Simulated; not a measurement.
# Ligand exchange: GeH(CH3)Cl2 + SnH3Cl → GeHCl3 + SnH3(CH3)

Species: GeH(CH3)Cl2, singlet; SnH3Cl `[Cl][SnH3]`, singlet; GeHCl3 `[Cl][GeH]([Cl])[Cl]`, singlet; SnH3(CH3), singlet. The partners trade CH3 for Cl: Ge–CH3 and Sn–Cl bonds give way to Ge–Cl and Sn–CH3.

Shapes, held fixed at every level: PBE0-D4/def2-TZVP. Programs: an electronic-structure code. The zero-point and thermal change to 298 K, harmonic and unscaled (PBE0-D4/def2-TZVP), is -1.4 kJ/mol.

```csv
level,kind,ΔH(298 K) (kJ/mol),less CCSD(T)/def2-TZVPP
BHLYP-D4/def2-TZVPP,global hybrid,+45.7,+7.8
PBE0-D4/def2-TZVPP,global hybrid,+41.2,+3.3
r2SCAN0-D4/def2-TZVPP,global hybrid,+43.5,+5.6
wB97X-V/def2-TZVPP,range-separated hybrid,+43.5,+5.6
B2PLYP/def2-TZVPP,double hybrid,+41.5,+3.6
CCSD/def2-TZVPP,coupled cluster or CI,+40.2,+2.3
CCSD(T)/def2-TZVPP,coupled cluster or CI,+37.9,0.0
```

The highest level, CCSD(T)/def2-TZVPP, gives ΔH(298 K) = +37.9 kJ/mol; the levels span +37.9 to +45.7. The column of differences is taken from that level and isn't an error. No measured value is set beside it here. For atoms past krypton def2 sets carry core potentials with scalar relativity. Relativity is left out for Ge. Outer-core shells of Ge, Sn are correlated in most correlated rows, in sets that cover them unevenly.

Timing: 28 timed runs behind this (inputs of 5 to 8 atoms) needed 0.9 s to 2.7 min of wall time each (median 2.6 s), on 2 to 4 threads of AMD EPYC 9R45 (where recorded). Some hosts were shared with other jobs. The program was a development build.
